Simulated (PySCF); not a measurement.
CH₃BO, charge +1, doublet, geometry from GFN2-xTB (a state made from the parent by changing its charge; the spin is typed, not shown lowest).

Here is a job for PySCF.
```python
from pyscf import gto, scf, dft

mol = gto.Mole()
mol.atom = '''
    B    -1.219616   -0.116777   -0.411831
    H    -1.804596   -0.746424    0.417949
    H    -1.501985    0.912460   -0.948607
    H    -1.633522   -0.783471   -1.312797
    O     1.233239    0.143631    0.447445
    C     0.195379    0.008712    0.053841
'''
mol.basis = '3-21g'
mol.charge = 1
mol.spin = 1
mol.verbose = 4
mol.build()

mf = dft.UKS(mol)
mf.xc = 'pbe0'
mf.kernel()
```

Task: What is the computed number of basis functions (PBE0/3-21G (PySCF))?

Result: 33

Task: Estimate the nuclear repulsion energy that PBE0/3-21G returns for this input.

Result: 57.0657 Eh

Task: Predict the Mulliken (on the basis functions themselves) charges in atom order from PBE0/3-21G.

Result: B1 -0.13, H2 0.26, H3 0.26, H4 0.35, O5 -0.16, C6 0.42

These values belong to the state on which the SCF converged, which isn't shown to be the lowest.
